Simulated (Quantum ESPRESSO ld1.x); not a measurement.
Results of a calculation; reference values are marked as such.
Fm55+, configuration [Kr] 4d9. Code: ld1.x of Quantum ESPRESSO 7.5. Model: Dirac Kohn-Sham, PBEsol, spin-unpolarised, spherical densities, point nucleus; open shells are shared between the two j in proportion to 2j + 1.

Spin-orbit splittings of the eigenvalues, e(l+1/2) - e(l-1/2), with zeta = 2 splitting/(2l+1) and mean radii in bohr:

shell  occ.  splitting (eV)  zeta (eV)  <r> j=l-1/2  <r> j=l+1/2
2p        6            5855       3903      0.03949      0.05088
3p        6            1405      936.4       0.1199       0.1395
3d       10           270.5      108.2       0.1197       0.1253
4p        6           452.1      301.4       0.2577       0.2880
4d        9           87.04      34.82       0.2755       0.2835

Timing: the run behind this took 0.77 s on one thread (processor not recorded).
